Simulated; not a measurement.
Reaction (redistribution): `[CH3][GeH]([F])[F]` + `C/[C]([GeH3])=C\F` → `[CH3][Ge]([CH3])([F])[F]` + `F/C=[CH]/[GeH3]`

Computed with an electronic-structure code on PBE0-D4/def2-TZVP structures; ΔE is electronic, products minus reactants. CCSD(T)/CBS adds triple-zeta CCSD(T) − MP2 to the extrapolated MP2 energy (def2 sets, frozen cores). Double bonds are as drawn, so ΔE can hold a change between cis and trans. DFT in def2-TZVPP. For Ge outer-core shells are correlated without core-valence functions, which leaves a few kJ/mol of doubt a bond. Scalar relativity is left out up to krypton.

`[CH3][GeH]([F])[F]`:

```xyz
8

C     0.319   -0.987    0.214
Ge   -0.354    0.759   -0.227
F     0.856    1.599   -1.135
F    -0.503    1.674    1.235
H    -0.394   -1.514    0.849
H     0.486   -1.565   -0.696
H     1.263   -0.877    0.749
H    -1.673    0.911   -0.988
```

`C/[C]([GeH3])=C\F`:

```xyz
12

C     0.841    1.273   -0.185
C     0.127    0.037    0.264
Ge   -1.024   -0.914   -0.976
C     0.234   -0.459    1.486
F     0.999    0.107    2.434
H     0.130    2.035   -0.518
H     1.450    1.700    0.613
H     1.495    1.058   -1.035
H    -2.144    0.019   -1.469
H    -0.209   -1.373   -2.199
H    -1.637   -2.135   -0.273
H    -0.262   -1.348    1.859
```

`[CH3][Ge]([CH3])([F])[F]`:

Z-matrix (Å, degrees):
```
C
Ge 1 1.926
H 1 1.091 2 110.2
H 1 1.090 2 109.0 3 -119.7
H 1 1.091 2 110.2 3 120.6
C 2 1.926 1 121.3 3 -60.3
F 2 1.737 1 107.6 3 64.1
F 2 1.737 1 107.6 3 175.3
H 6 1.090 2 109.0 1 179.9
H 6 1.091 2 110.2 1 -60.4
H 6 1.091 2 110.2 1 60.2
```

`F/C=[CH]/[GeH3]`:

Z-matrix (Å, degrees):
```
Ge
C 1 1.931
H 1 1.537 2 110.3
H 1 1.537 2 108.4 3 120.1
H 1 1.537 2 110.3 3 -119.9
C 2 1.320 1 121.1 3 -120.4
H 2 1.086 1 120.6 3 59.6
F 6 1.338 2 122.6 1 -180.0
H 6 1.086 2 126.1 1 0.0
```

Problem. Is it downhill or uphill in electronic energy at CCSD(T)/CBS, and by how much? (An estimate is asked.)

Solution. The calculation gave: Downhill: ΔE = -41.3 kJ/mol.

Problem. What do these levels give: r2SCAN-D4, MP2/def2-TZVPP, CCSD/def2-TZVPP, CCSD(T)/def2-TZVPP, SCS-MP2/def2-QZVPP, HF/CBS(def2)? (Estimate.)

Solution. The calculation gave: r2SCAN-D4 -40.0, MP2/def2-TZVPP -41.4, CCSD/def2-TZVPP -42.4, CCSD(T)/def2-TZVPP -41.7, SCS-MP2/def2-QZVPP -39.9, HF/CBS(def2) -41.0 kJ/mol.

Largest T1 diagnostic among the species: 0.012.

Wall times of runs on species here (8 to 12 atoms): PBE0-D4/def2-TZVPP single point (4 runs), 1.7 to 4 s each; r2SCAN-D4/def2-TZVPP single point (4 runs), 3 to 6.5 s each; PBE0-D4/def2-TZVP relaxation (4 runs), 13 to 83 s each; MP2/def2-QZVPP single point (4 runs), 12 to 36 s each; PBE0-D4/def2-TZVP vibrational analysis (2 runs), 97 s to 2.1 min each; CCSD(T)/def2-TZVPP single point (4 runs), 70 s to 6.5 min each. They ran on 2 to 4 threads of various Arm Neoverse and Intel Xeon processors (where recorded). Some hosts were shared, and the program was a development build.
